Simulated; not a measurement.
Isolated molecules relaxed with PBE0-D4/def2-TZVP; ΔE leaves out vibrations. CCSD(T)/CBS is the MP2 limit (def2-TZVPP, def2-QZVPP) plus CCSD(T) − MP2 in def2-TZVPP, frozen cores. DFT in def2-TZVPP. Scalar relativity is left out up to krypton. One conformer a species, not always the lowest.

`[BH2][Zn][S][SiH3]` + `C[CH2][Zn][CH3]` → `[BH2][Zn][CH2]C` + `[CH3][Zn][S][SiH3]`  (redistribution)

```csv
level,ΔE (kcal/mol)
ωB97M-V,2.6
HF/CBS(def2),1.3
```

Question: What does CCSD(T)/CBS give? (Best estimate.)

Answer: The calculation gave: +2.4 kcal/mol. The listed levels differ from it by 0.2, -1.1 kcal/mol.

Largest T1 diagnostic among the species: 0.014.

In def2-TZVPP, CCSD(T) changes the Hartree–Fock value by +0.8 kcal/mol (the triples alone add +0.2 kcal/mol) and MP2 changes it by +1.0 kcal/mol.

CCSD(T)/CBS has its own doubt, a few kJ/mol, so smaller differences from it don't rank the levels.

Wall times of runs on species here: PBE0-D4/def2-TZVP vibrational analysis (3 runs), 99 s to 1.9 min each. They ran on 2 to 4 threads of various AMD EPYC and Intel Xeon processors, plus one NVIDIA H100 GPU for one of the runs. Shared hosts and GPUs; development build.
